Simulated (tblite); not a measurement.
Q: Give a GFN2-xTB geometry of `CC/C=N/NC1CC1`.

A: 
```
atom  x, y, z in Å
C1     3.254   -0.462    0.245
C2     2.410    0.721   -0.205
C3     0.941    0.475   -0.070
N4     0.512   -0.635    0.360
N5    -0.798   -0.932    0.440
C6    -1.823    0.063    0.414
C7    -2.433    0.419   -0.913
C8    -3.209   -0.390    0.081
H9     3.061   -0.682    1.291
H10    3.000   -1.343   -0.336
H11    4.313   -0.245    0.118
H12    2.668    1.610    0.380
H13    2.624    0.959   -1.252
H14    0.292    1.303   -0.373
H15   -0.949   -1.704    1.077
H16   -1.709    0.866    1.145
H17   -2.721    1.444   -1.089
H18   -2.050   -0.092   -1.783
H19   -4.038    0.073    0.594
H20   -3.350   -1.439   -0.127
```

Orientation and origin are arbitrary. Atoms count from 1 in this order. N4 (C=N nitrogen) is bent (angle 123.0°). N5 (nitrogen bonded to C, N and H) has angles 122.9°, 115.8° and 110.6°, sum 349.3°, 0.24 Å off the plane of its three neighbours. The C–C distances run from 1.495 Å (C2–C3, drawn single) to 1.522 Å (C1–C2, drawn single), a spread of 0.027 Å. The C–N distances run from 1.265 Å (C3=N4, drawn double) to 1.429 Å (N5–C6, drawn single), a spread of 0.164 Å.

Bonds between heavy atoms (Å): C1–C2 1.522, C2–C3 1.495, C3=N4 1.265, N4–N5 1.346, N5–C6 1.429, C6–C7 1.503, C7–C8 1.498, C6–C8 1.496.

The geometry is computed with GFN2-xTB (gas phase).

Point group: C1 (no symmetry element, even within 0.4 Å). Its GFN2-xTB frequencies are all real (lowest 47 cm⁻¹). The numbers are those of one conformer (C1–C2–C3–N4 -1°, C3–N4–N5–C6 -18°, N4–N5–C6–C7 93°). 3 starts were optimised and ended at 0.00, 0.03 and 0.06 kcal/mol (GFN2-xTB); the lowest of these is shown.
